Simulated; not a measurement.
Results of a calculation; reference values are marked as such.
Question: Numerical settings for the actinium ion Ac+, [Rn] 7s2. Level of theory: scalar-relativistic Kohn-Sham, LDA (Slater exchange, Perdew-Wang correlation), spin-polarised, spherical densities, finite nucleus; Fermi nuclear charge, rms radius 5.6697 fm (a radial shooting solver on a logarithmic mesh with Libxc functionals). The defaults (mesh step 0.008 in ln r, mesh end at 40 bohr or more with all orbitals vanishing there, Anderson mixing 0.5 over 9 steps, residual threshold near 1e-9 with the energy settled to 1e-9 hartree or 1e-11 of itself, here a cap of 91 iterations) give E = -25678.265 hartree and 7s at -9.467 eV in 14 iterations. Run on one thread of a shared host, so times are rough (Arm Neoverse V1): 0.33 s of CPU time, 0.33 s wall, 14 iterations on 2398 mesh points. One setting is changed at a time: mesh step in ln r 0.03; mesh step in ln r 0.02; mesh step in ln r 0.012; mesh end (bohr) 1; mesh end (bohr) 20; residual threshold 1e-13; residual threshold 0.01; mixing 1.5; linear mixing, mixing 0.2; linear mixing, mixing 1; mixing history 2; iteration cap 8. Which runs fail to converge, and which converge to a wrong energy?

Answer: Not converged within the cap: linear mixing, mixing 1; iteration cap 8. Settled on a wrong energy, with an occupied level pushed above zero by the early mesh end: mesh end (bohr) 1 (+555 hartree). Apart from these: no run marked as converged misses the energy by more than 1 mhartree.
